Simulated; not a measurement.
Harmonic frequencies (cm⁻¹) at PBE0-D4/def2-TZVP from the program: 49, 72, 113, 123, 144, 412, 643, 676, 705, 708, 868, 931, 934, 951, 968, 972, 1002, 1063, 2161, 2164, 2178, 2183, 2184, 2196.

Question: Which molecule is it?
A. `CC#[N+][Cu-][SH]`
B. `[SiH3][N]([SiH3])[Cu]`
C. `CC#[N+][Cu-][NH2]`
D. `CC#[N+][Cu-][Cl]`

Answer: B.

Wall-clock times of runs on species here: PBE0-D4/def2-TZVP vibrational analysis (4 runs), 71 s to 2.4 min each. They ran on 4 threads of various AMD EPYC, Arm Neoverse and Intel Xeon processors. Shared hosts; development build.
